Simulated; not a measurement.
Results of a calculation; reference values are marked as such.
Problem. These are the eigenvalues of the occupied orbitals of an atom or ion with whole-number occupations (eV). Level of theory: scalar-relativistic Kohn-Sham, exchange-only LDA, spin-polarised, spherical densities, point nucleus (a radial shooting solver on a logarithmic mesh with Libxc functionals).

1s up: -113071.8
1s down: -113071.6
2s up: -21137.20
2s down: -21137.10
2p up: -17638.64
2p down: -17638.51
3s up: -5392.548
3s down: -5392.434
3p up: -4419.247
3p down: -4419.124
3d up: -3562.008
3d down: -3561.892
4s up: -1439.050
4s down: -1438.873
4p up: -1121.014
4p down: -1120.823
4d up: -796.8571
4d down: -796.6511
4f up: -451.3397
4f down: -451.1281
5s up: -395.7334
5s down: -395.2709
5p up: -297.2849
5p down: -296.7400
5d up: -192.3991
5d down: -191.4963
6s up: -138.0965
6s down: -134.7459
6p up: -109.8568

Which element is it, and in what charge state? The configuration may be excited. Open shells, if any, are filled with parallel spins first.

Solution. Z = 91, protactinium, charge +8: Pa8+ in [Hg] 6p3. The list shows which subshells hold electrons but not how many an open one holds; the 1s level, -4155.3 hartree, gives Z - s = 91.2 by -(Z - s)^2/2, which with screening and relativity narrows Z to a few neighbours, and the depths of the outer levels then fix element, charge and occupations together.

The calculation behind this took 0.33 s of wall time on one thread (processor not recorded).
